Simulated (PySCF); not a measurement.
**Radial density of Rn (radon, neutral)**

r2SCANh, [Xe] 4f14 5d10 6s1 6p6 7p1, high-spin 3P determinant (an excited configuration). All numbers are calculated (PySCF 2.14, the spin-free X2C one-electron Hamiltonian (Gaussian nucleus), in aug-cc-pwCVTZ-DK3 with one added diffuse shell each of s, d, f type (12s10p9d6f1g, 138 functions)).

```json
{"r (bohr)": "0.0135", "4πr²ρ (e/bohr)": "115.4", "4πr²(ρα − ρβ)": "0.0045"}
{"r (bohr)": "0.0227", "4πr²ρ (e/bohr)": "110.6", "4πr²(ρα − ρβ)": "0.0086"}
{"r (bohr)": "0.0382", "4πr²ρ (e/bohr)": "158.0", "4πr²(ρα − ρβ)": "0.0295"}
{"r (bohr)": "0.0642", "4πr²ρ (e/bohr)": "143.4", "4πr²(ρα − ρβ)": "-0.0048"}
{"r (bohr)": "0.108", "4πr²ρ (e/bohr)": "146.5", "4πr²(ρα − ρβ)": "0.0449"}
{"r (bohr)": "0.182", "4πr²ρ (e/bohr)": "115.2", "4πr²(ρα − ρβ)": "-0.0017"}
{"r (bohr)": "0.306", "4πr²ρ (e/bohr)": "107.0", "4πr²(ρα − ρβ)": "0.0845"}
{"r (bohr)": "0.514", "4πr²ρ (e/bohr)": "52.03", "4πr²(ρα − ρβ)": "0.1414"}
{"r (bohr)": "0.865", "4πr²ρ (e/bohr)": "27.74", "4πr²(ρα − ρβ)": "-0.0407"}
{"r (bohr)": "1.45", "4πr²ρ (e/bohr)": "8.581", "4πr²(ρα − ρβ)": "0.8468"}
{"r (bohr)": "2.45", "4πr²ρ (e/bohr)": "3.377", "4πr²(ρα − ρβ)": "0.3283"}
{"r (bohr)": "4.12", "4πr²ρ (e/bohr)": "0.4057", "4πr²(ρα − ρβ)": "0.0552"}
{"r (bohr)": "6.92", "4πr²ρ (e/bohr)": "0.2260", "4πr²(ρα − ρβ)": "0.2230"}
{"r (bohr)": "11.6", "4πr²ρ (e/bohr)": "0.002396", "4πr²(ρα − ρβ)": "0.0024"}
```

Densities and radii are taken from the X2C orbitals without a picture-change correction, which distorts them close to the nucleus.

Spin-orbit coupling, absent here, splits the open shell strongly. The outer electron is Rydberg-like, and this basis confines it to a smaller radius and binds it less than a complete one would.

Problem. Where is the radial spin density 4πr²(ρα − ρβ) most negative, and why is it negative at all?

Solution. Around r = 0.865 bohr, down to -0.0407 e/bohr: exchange with the open shell polarises the paired shells in an unrestricted calculation.
